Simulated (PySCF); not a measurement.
Calculated NMR data

Method: PBE0/pcSseg-1 with gauge-including orbitals, coordinates at the GFN2-xTB level, in PySCF 2.14.0 with density-fitted response routines (non-relativistic Hamiltonian, equivalent nuclei averaged, single conformer, isolated molecule).

Scale: ¹H (σref 31.72), ¹³C (σref 186.93) vs TMS (reference shieldings calculated alike). Splittings of carbon signals by F and P are missing where no couplings were computed. Where no couplings were computed, multiplicities follow the n + 1 count of equivalent neighbours, and m marks all less simple cases (inequivalent or close neighbours, rings, F or P nearby). Shifts are as computed. Against solution values, carbons near 30 ppm lie about +3 ppm off and those near 130 ppm about +5 ppm. Of 1211 compounds with measured shifts, 218 miss one by over three times the rms of a fit or turn the order of signals round; such compounds aren't used in these exercises.

Compound 1 (C5H9NSi2). ¹H NMR (500 MHz, computed): δ 9.07 (d, 1H), 7.85 (m, 1H), 7.82 (m, 1H), 7.31 (m, 1H), 4.65 (q, 2H), 3.52 (t, 3H). ¹³C{¹H} NMR (computed): δ 169.3, 155.5, 140.2, 136.4, 127.4. Structure: `c1ccc([SiH2][SiH3])nc1`.

Compound 2 (C8H7NO). ¹H NMR (500 MHz, computed): δ 7.20 (m, 1H), 7.19 (m, 2H), 6.73 (m, 1H), 6.51 (m, 2H), 6.28 (m, 1H). ¹³C{¹H} NMR (computed): δ 155.5, 139.7, 119.4, 118.7, 116.6, 95.8. Structure: SMILES N1(C2=CC=CO2)C=CC=C1.

Compound 3 (C3H13O2PSi3). ¹H NMR (500 MHz, computed): δ 5.18 (s, 3H), 5.07 (m, 1H), 4.24 (m, 1H), 2.66 (s, 3H), 1.01 (m, 2H), 0.41 (m, 3H). ¹³C{¹H} NMR (computed): δ 252.9, 40.5, -5.1. Structure: `CC(=O)[Si@@H](O[SiH3])[Si@H](C)P`.

Cost: 3 timed runs behind this (PBE0/pcSseg-1 NMR shielding; inputs of 17 to 22 atoms) took 31 s to 4.2 min of wall time each, on one thread of AMD EPYC 7R43 or Intel Xeon at 2.5 GHz (where recorded). Some hosts were shared, so the times are rough.
